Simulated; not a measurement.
Two members of one family (Series AlH2X), computed with an electronic-structure code in the gas phase. Binding counts from free atoms in the multiplicity of their measured ground term, without zero-point energy. A dash marks a value that wasn't run or was left out as unsound. The structures are stationary points that may keep the symmetry of their start. Remarks come from the PBE and PBE0 runs and from stability tests at other levels; not every state was tested. HOMO above LUMO (over both spins in singlets and doublets, within one spin in higher multiplets; at PBE or PBE0), or a gap under 0.15 eV within one spin, warns that the state may not be the lowest or that an electron is smeared out.

First: AlH2(nPr) (singlet, charge 0, r2SCAN-D4/def2-SVP geometry).

```xyz
13

Al   -2.2426    0.8380    0.2479
H    -3.3202   -0.0029    1.0687
H    -2.4463    2.4145    0.1113
C    -0.6524   -0.0324   -0.5153
C     0.5730    0.0110    0.4227
C     1.8101   -0.6618   -0.1695
H    -0.3823    0.4514   -1.4746
H    -0.8781   -1.0883   -0.7621
H     0.3303   -0.4761    1.3863
H     0.8218    1.0595    0.6737
H     2.1074   -0.1727   -1.1121
H     2.6697   -0.6187    0.5192
H     1.6096   -1.7216   -0.3963
```

| level | HOMO (eV) | LUMO (eV) | gap (eV) | vertical IE (eV) | vertical triplet (eV) | binding per atom (eV) |
| --- | --- | --- | --- | --- | --- | --- |
| PBE-D4/def2-SVP | -6.29 | -2.09 | 4.20 | – | – | 3.73 |
| PBE-D4/def2-TZVP | -6.32 | -2.13 | 4.19 | 9.32 | – | 3.70 |
| r2SCAN-D4/def2-TZVP | -6.56 | -1.78 | 4.78 | 9.38 | 4.22 | 3.68 |
| PBE0-D4/def2-SVP | -7.55 | -1.32 | 6.23 | – | – | 3.71 |
| PBE0-D4/def2-TZVP | -7.54 | -1.35 | 6.19 | 9.55 | 4.45 | 3.68 |

Remarks: gap within one spin near zero at PBE or PBE0 (+1 doublet), gap within one spin near zero at PBE or PBE0 (triplet), HOMO above LUMO (triplet).

Second: AlH2(OiPr) (singlet, charge 0, r2SCAN-D4/def2-SVP geometry).

```
atom   x (Å)   y (Å)   z (Å)
 Al1   2.034   0.948   0.780
  H2   3.077   0.965   1.969
  H3   2.177   1.839  -0.530
  O4   0.709  -0.097   0.994
  C5  -0.464  -0.520   0.336
  C6  -0.118  -1.219  -0.974
  C7  -1.413   0.655   0.126
  H8  -0.960  -1.253   1.002
  H9   0.355  -0.510  -1.674
 H10  -1.019  -1.630  -1.458
 H11   0.583  -2.049  -0.791
 H12  -1.628   1.150   1.087
 H13  -0.962   1.396  -0.556
 H14  -2.369   0.324  -0.311
```

Question: What does the change do? Estimate second minus first.

Answer: 
```csv
level,Δ HOMO (eV),Δ LUMO (eV),Δ gap (eV),Δ vertical IE (eV),Δ vertical triplet (eV),Δ binding per atom (eV)
PBE-D4/def2-SVP,0.06,0.51,0.45,–,–,0.19
PBE-D4/def2-TZVP,-0.03,0.43,0.45,-0.02,–,0.18
r2SCAN-D4/def2-TZVP,-0.08,0.43,0.52,–,0.50,0.17
PBE0-D4/def2-SVP,-0.12,0.51,0.63,–,–,0.16
PBE0-D4/def2-TZVP,-0.21,0.41,0.62,0.17,0.57,0.16
```

Wall-clock times with 13 to 14 atoms in the input: PBE-D4/def2-SVP single point (2 runs), 0.85 to 1.5 s each; PBE0-D4/def2-SVP single point (2 runs), 0.95 to 2 s each; PBE-D4/def2-TZVP single point (5 runs), 1.8 to 6.5 s each; PBE0-D4/def2-TZVP single point (6 runs), 1.8 to 17 s each; r2SCAN-D4/def2-TZVP single point (5 runs), 2.3 to 11 s each; r2SCAN-D4/def2-SVP relaxation (2 runs), 7.5 to 43 s each. They ran on 2 to 4 threads of AMD EPYC 7R13 or Intel Xeon Platinum 8259CL. Launch command of the longest: `dft run in.yaml --threads 2 --pin off --events-out ev --progress --plain --max-ram 22528MiB --backend cpu`. The times give a sense of scale, and aren't a controlled comparison. The hosts were shared with other jobs. The program was a development build.
